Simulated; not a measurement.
Saddle point of CH$_{5}$BBrN, singlet (CH₅BBrN ([CH3][NH][BH][Br]) → CH₄BN ([BH][N][CH3]) + HBr; bonds formed: Br2–H5; bonds broken: B1–Br2, N3–H5), PBE0-D4/def2-TZVP structure:

```
atom    x (Å)    y (Å)    z (Å)
  B1  -1.0576  -0.6823   0.6859
 Br2  -0.0358  -2.7452  -0.9353
  N3  -0.1361  -0.0043   0.1176
  C4   0.5986   1.1993  -0.1018
  H5   0.1639  -1.0970  -0.5299
  H6  -1.9281  -1.2162   1.2603
  H7   0.2166   2.0099   0.5200
  H8   1.6529   1.0409   0.1336
  H9   0.5258   1.4948  -1.1504
```

Energies are electronic, without zero-point energy. Barriers and step energies count from the start structure reached by relaxing down the imaginary mode; all methods use the PBE0-D4 structures, on which another method's saddle can fall below an end. Program: an electronic-structure code. Basis: def2-TZVPP, with def2-QZVPP for the basis limit. Cores are frozen in the correlated methods. Filled d shells of the heavier atoms are correlated. The def2 sets are not built for correlating such inner shells, so the correlated values are less sure here. B3LYP uses VWN-RPA correlation. Extrapolation: Hartree–Fock as exp(−7.88 √X), correlation as X^−2.97.

| method | barrier (kcal/mol) | step energy (kcal/mol) |
| --- | --- | --- |
| SPW92 | 58.70 | 50.03 |
| PBE-D4 | 58.64 | 46.16 |
| BLYP-D4 | 56.26 | 41.14 |
| r2SCAN-D4 | 61.37 | 48.33 |
| B97M-V | 64.69 | 47.56 |
| PBE0-D4 | 63.54 | 49.94 |
| B3LYP-D4 | 60.70 | 44.80 |
| r2SCAN0-D4 | 64.74 | 50.97 |
| BHLYP-D4 | 66.04 | 49.04 |
| CAM-B3LYP-D4 | 63.61 | 46.61 |
| wB97X-V | ? | 49.64 |
| wB97M-V | 64.44 | 47.84 |
| B2PLYP | 62.84 | 45.39 |
| PBE-QIDH | 66.71 | 51.13 |
| RPA on PBE | ? | 46.58 |
| HF | ? | 50.37 |
| MP2 | 64.98 | 46.57 |
| CCSD | 67.95 | 47.89 |
| CCSD(T) | 66.19 | 46.98 |

**Question.** Fill in the withheld barriers. (Judge from chemistry; the value comes from the calculation.)

**Answer.** The calculation gives: wB97X-V 66.29; HF 71.00; RPA on PBE 66.44 kcal/mol. Each is the energy of the saddle less that of the start structure, by the same method.

For comparison, the barrier by CCSD(T) at an estimated basis limit (MP2 extrapolated from triple and quadruple zeta, plus CCSD(T) − MP2 in triple zeta) is 65.06 kcal/mol.

No T1 diagnostic of these runs exceeds 0.013.

Labels in which every atom is bracketed show which atoms are joined, not bond orders.

For scale, one of the runs: CCSD(T)/def2-TZVPP, 211 basis functions, launched by `dft run in.yaml --threads 4 --pin off --events-out ev --progress --plain --max-ram 9574MiB`. Hardware: 4 CPU threads of an Arm Neoverse V1, shared host. Wall time 110 s; peak host memory 3.1 GiB.
